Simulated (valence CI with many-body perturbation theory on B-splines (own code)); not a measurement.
Valence orbitals of Fl72+

Method: valence CI with perturbative core correlation (CI+MBPT): six valence electrons over a frozen Dirac-Fock core [Kr], a basis of 7 s, 7 p, 8 d, 6 f, 4 g, 1 h functions for each j, with the one-electron correlation potential Σ1, the two-electron term Σ2, the three-electron term Σ3, Breit, model QED; selected CI, second order for the rest, scaled by the run's own slope (own B-spline code, finite nucleus).

No measured spectrum was set against this ion. As an estimate, large intervals hold to a few tenths of a per cent, small ones and those within an open d or f shell to about a per cent. Among the levels kept, up to 480 cm⁻¹ of a level comes from second order outside the variational space, and about a tenth of that is noise between levels of different J, which matters for small intervals. The list stops below the first excitations out of the core. Only levels of the ground parity were solved; by the run's estimate the other parity begins above the list, which can be wrong where configurations are misplaced. The start configuration was taken from a lighter ion of the sequence.

These are the spectroscopic orbitals of the CI (the correlating ones are not listed), shaped by the core and the other valence electrons. h is the expectation value of the core's Dirac-Fock operator, without the valence repulsion; Σ1 is computed up to l = 3 at one energy for each symmetry, that of its lowest orbital but kept below the first core excitation, so for empty shells it is not the orbital's own correlation shift; Breit and QED include the response of the core, and the two lowest orbitals of each symmetry also the frequency dependence of Breit exchange, which makes a step in that column.

```csv
Orbital,h (hartree),Σ1 (cm⁻¹),Breit (cm⁻¹),QED (cm⁻¹),⟨r⟩ (bohr)
5s1/2,-166.58,-14309,39088,26089,0.3631
6s1/2,-109.23,-5739,20455,14081,0.5544
7s1/2,-77.158,-3015,11811,8369,0.7878
5p1/2,-162.44,-15634,59028,6290,0.3607
6p1/2,-106.96,-6470,31697,3446,0.5546
7p1/2,-75.788,-3439,18122,2064,0.7906
5p3/2,-145.09,-10346,23659,6335,0.4075
6p3/2,-97.577,-4686,13347,3619,0.6102
7p3/2,-70.136,-2601,9715,2222,0.8562
4d3/2,-227.75,-27199,53945,-2464,0.2261
5d3/2,-139.07,-13270,24276,-757,0.3966
6d3/2,-94.234,-6259,13335,-368,0.6072
4d5/2,-221.09,-24384,34330,215,0.2347
5d5/2,-135.93,-12802,15940,405,0.4069
6d5/2,-92.487,-5962,8929,263,0.6196
4f5/2,-207.49,-50940,23012,-3697,0.2084
5f5/2,-129.86,-13063,10111,-1445,0.3875
4f7/2,-205.32,-39806,10462,-2216,0.2122
5f7/2,-128.8,-11901,4698,-777,0.3917
5g7/2,-124.2,,963,-738,0.3555
5g9/2,-123.75,,-634,-426,0.3578
```

Among the shells of the start configuration 4d6, Σ1 is largest in size for 4d3/2, where it is 0.054 % of h.

Lowest root of each symmetry, sizes in configuration state functions:

| J | Parity | Roots | Reference | Variational | Second order | Change by selected CI (cm⁻¹) | Change by second order (cm⁻¹) |
| --- | --- | --- | --- | --- | --- | --- | --- |
| 0 | even | 3 | 76 | 20751 | 258168 | -19738 | -29 |
| 1 | even | 3 | 168 | 31520 | 763679 | -16418 | -85 |
| 2 | even | 4 | 273 | 32115 | 1178383 | -17440 | -232 |
| 3 | even | 4 | 300 | 30220 | 1440930 | -15599 | -325 |
| 4 | even | 4 | 321 | 30961 | 1538465 | -16367 | -339 |
| 5 | even | 2 | 272 | 29445 | 1474605 | -16448 | -378 |
| 6 | even | 2 | 232 | 29694 | 1305151 | -16384 | -221 |

Time and hardware: the calculation behind this took 13 min (wall time) on one thread of Intel Xeon at 2.3 GHz. The host was shared, so the time is rough.
